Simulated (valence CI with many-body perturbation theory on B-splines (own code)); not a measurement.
The numbers below are computed, except where a source is named.
## Lr⁹⁸⁺: magnetic and hyperfine properties of the levels

Method: configuration interaction combined with many-body perturbation theory (CI+MBPT): three valence electrons over a frozen Dirac-Fock core [He], radial functions for each j: 11 s, 11 p, 9 d, 7 f, 5 g, 2 h, 1 i, with the one-electron correlation potential Σ1 (screened to all orders), the two-electron term Σ2, the three-electron term Σ3, Breit, model QED; selected single and double excitations, second order for the rest (own B-spline code, finite nucleus).

No measured spectrum was set against this ion. As an estimate, large intervals hold to a few tenths of a per cent, small ones and those within an open d or f shell to about a per cent.

A/g_I is the dipole constant over the nuclear g factor μ/I (μ in nuclear magnetons, uniformly magnetised nucleus), B/Q the quadrupole constant per barn. Both hold the static response of the core; the bare values leave it out. Large factors of s and p1/2 electrons are usually good to 5 to 10 %; those of open d and f shells near neutrality can be off by tens of per cent, and small factors of p3/2, d and f electrons come from cancelling terms and can be off by a factor of two or in sign, in half-filled shells by more. B is blank for J = 1/2, where it vanishes, and for nearly pure S terms. Energies count from the lowest level.

Levels are named by their leading jj configuration (3d3/2^4 stands for four electrons in 3d with j = 3/2), which in mixed levels can hold well under half, so a name can repeat and another be missing. Letters in brackets count levels of one name in rising energy.

| Level | E (eV) | g | A/g_I (MHz) | A/g_I bare | B/Q (MHz/b) | B/Q bare |
| --- | --- | --- | --- | --- | --- | --- |
| (2s^2 2p1/2) J=1/2 | 0 | 0.553 | 5.36e+07 | 5.35e+07 |  |  |
| (2s 2p1/2^2) J=1/2 | 492 | 1.915 | 1.42e+08 | 1.41e+08 |  |  |
| (2s^2 2p3/2) J=3/2 | 7246 | 1.260 | 2570000 | 2610000 | 5500000 | 5510000 |
| (2s 2p1/2 2p3/2) J=3/2 [a] | 7587 | 1.572 | 3.05e+07 | 3.02e+07 | 4280000 | 4280000 |
| (2s 2p1/2 2p3/2) J=5/2 | 7627 | 1.249 | 4.09e+07 | 4.06e+07 | 5170000 | 5180000 |
| (2s 2p1/2 2p3/2) J=3/2 [b] | 7756 | 0.938 | 112000 | 313000 | 2540000 | 2540000 |
| (2s 2p1/2 2p3/2) J=1/2 | 7759 | 1.275 | -6.13e+07 | -6.07e+07 |  |  |
| (2p1/2^2 2p3/2) J=3/2 | 8253 | 1.264 | 2420000 | 2540000 | 5400000 | 5400000 |
| (2s 2p3/2^2) J=5/2 | 14856 | 1.383 | 3.08e+07 | 3.06e+07 | 308000 | 308000 |
| (2s 2p3/2^2) J=1/2 | 15035 | 1.881 | 1.44e+08 | 1.42e+08 |  |  |
| (2s 2p3/2^2) J=3/2 | 15036 | 1.134 | -2.57e+07 | -2.53e+07 | -252000 | -252000 |
| (2p1/2 2p3/2^2) J=3/2 | 15412 | 1.402 | -7850000 | -7680000 | 124000 | 125000 |
| (2p1/2 2p3/2^2) J=5/2 | 15428 | 1.119 | 1.27e+07 | 1.28e+07 | -10700 | -10700 |
| (2p1/2 2p3/2^2) J=1/2 | 15529 | 0.553 | 5.39e+07 | 5.37e+07 |  |  |
| (2p3/2^3) J=3/2 | 22743 | 1.256 | 2460000 | 2580000 | -5550000 | -5560000 |
| (2s^2 3s) J=1/2 | 24339 | 1.955 | 4.23e+07 | 4.20e+07 |  |  |
| (2s^2 3p1/2) J=1/2 | 24489 | 0.627 | 1.67e+07 | 1.66e+07 |  |  |
| (2s 2p1/2 3s) J=1/2 [a] | 24660 | 2.342 | 8.60e+07 | 8.51e+07 |  |  |
| (2s 2p1/2 3s) J=3/2 | 24693 | 1.470 | 7.99e+07 | 7.92e+07 | -204000 | -204000 |
| (2s 2p1/2 3s) J=1/2 [b] | 24756 | 0.590 | 7.34e+07 | 7.30e+07 |  |  |
| (2s 2p1/2 3p1/2) J=1/2 [a] | 24784 | 0.209 | -3790000 | -3490000 |  |  |
| (2s 2p1/2 3p1/2) J=3/2 | 24815 | 1.025 | 7.15e+07 | 7.10e+07 | -191000 | -191000 |
| (2s 2p1/2 3p1/2) J=1/2 [b] | 24912 | 1.841 | 1.46e+08 | 1.45e+08 |  |  |
| (2p1/2^2 3s) J=1/2 | 25229 | 1.958 | 4.16e+07 | 4.13e+07 |  |  |
| (2p1/2^2 3p1/2) J=1/2 | 25339 | 0.619 | 1.69e+07 | 1.69e+07 |  |  |
| (2s^2 3p3/2) J=3/2 | 26631 | 1.301 | 806000 | 827000 | 1820000 | 1820000 |
| (2s^2 3d3/2) J=3/2 | 26714 | 0.768 | 510000 | 511000 | 358000 | 360000 |
| (2s 2p1/2 3p3/2) J=3/2 [a] | 26951 | 1.376 | 6060000 | 6020000 | 1790000 | 1800000 |
| (2s 2p1/2 3p3/2) J=5/2 | 26987 | 1.272 | 3.99e+07 | 3.96e+07 | 1610000 | 1620000 |
| (2s 2p1/2 3p3/2) J=3/2 [b] | 26997 | 1.206 | 2.17e+07 | 2.16e+07 | 532000 | 532000 |
| (2s 2p1/2 3p3/2) J=1/2 | 27002 | 1.349 | -6.46e+07 | -6.40e+07 |  |  |
| (2s 2p1/2 3d3/2) J=3/2 [a] | 27020 | 0.583 | -1.02e+07 | -1.00e+07 | 341000 | 343000 |
| (2s 2p1/2 3d3/2) J=5/2 | 27056 | 0.954 | 3.98e+07 | 3.95e+07 | 163000 | 164000 |
| (2s 2p1/2 3d3/2) J=3/2 [b] | 27076 | 1.079 | 3.73e+07 | 3.69e+07 | 228000 | 229000 |
| (2s 2p1/2 3d3/2) J=1/2 | 27082 | 0.459 | -6.52e+07 | -6.47e+07 |  |  |
| (2s^2 3d5/2) J=5/2 | 27198 | 1.171 | 294000 | 293000 | 363000 | 365000 |
| (2p1/2^2 3p3/2) J=3/2 | 27497 | 1.286 | -2240000 | -2180000 | 1680000 | 1680000 |
| (2s 2p1/2 3d5/2) J=5/2 [a] | 27509 | 1.280 | 8100000 | 8000000 | 350000 | 352000 |
| (2s 2p1/2 3d5/2) J=7/2 | 27544 | 1.187 | 2.84e+07 | 2.82e+07 | 145000 | 147000 |
| (2s 2p1/2 3d5/2) J=5/2 [b] | 27560 | 1.064 | 3560000 | 3570000 | 423000 | 425000 |

Timing: the run behind this took 1.8 min (wall time) on one thread of Arm Neoverse V1. The host was shared, so the time is rough.
